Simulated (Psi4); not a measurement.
Intended: selenium hexafluoride (F6Se), singlet, geometry from GFN2-xTB, M06-L/6-31G in Psi4.

Here is a job for Psi4.
```
memory 2 GB

molecule {
0 1
F     0.97227429   -1.31989934   -0.49748921
Se   -0.00000000    0.00000000    0.00000000
F     1.22973411    1.08914258   -0.48628133
F    -1,22973411   -1.08914258    0.48628133
F    -0.69092966    0.08112488   -1.56556125
F     0.69092966   -0.08112488    1.56556125
F    -0.97227429    1.31989934    0.49748921
}

set basis 6-31g

energy('m06-l')
print_variables()
```

What the program printed (banner, timings and long lists left out):

```
Traceback (most recent call last):
  File "psi4", line 375, in <module>
  File "<string>", line 15, in <module>
  File "site-packages/psi4/driver/molutil.py", line 285, in geometry
  File "site-packages/qcelemental/molparse/from_string.py", line 263, in from_string
  File "site-packages/qcelemental/molparse/from_string.py", line 237, in from_string
  File "site-packages/qcelemental/molparse/from_string.py", line 218, in parse_as_psi4_ish

qcelemental.exceptions.MoleculeFormatError: Unprocessable Molecule remnants under [psi4, xyz, xyz+, psi4+]:
F    -1,22973411   -1.08914258    0.48628133

Printing out the relevant lines from the Psithon --> Python processed input file:
    from psi4.driver.wrapper_database import database, db, DB_RGT, DB_RXN
    from psi4.driver.wrapper_autofrag import auto_fragments
    psi4_io = core.IOManager.shared_object()
    core.set_memory_bytes(2000000000)

--> geometry("""
    0 1
    F     0.97227429   -1.31989934   -0.49748921
    Se   -0.00000000    0.00000000    0.00000000
    F     1.22973411    1.08914258   -0.48628133
    F    -1,22973411   -1.08914258    0.48628133

!------------------------------------------------------------------!
!                                                                  !
!  Unprocessable Molecule remnants under [psi4, xyz, xyz+, psi4+]: !
! F    -1,22973411   -1.08914258    0.48628133                     !
!                                                                  !
!------------------------------------------------------------------!
```

**Question.** What went wrong, and how is it mended?

**Answer.** A coordinate of atom 4 has a decimal comma. The program stops before any SCF cycle: `qcelemental.exceptions.MoleculeFormatError: Unprocessable Molecule remnants under [psi4, xyz, xyz+, psi4+]:`. Mend: use a decimal point.
```diff
-F    -1,22973411   -1.08914258    0.48628133
+  F    -1.22973411   -1.08914258    0.48628133
```
The mended run converges to -2999.80967 Eh.
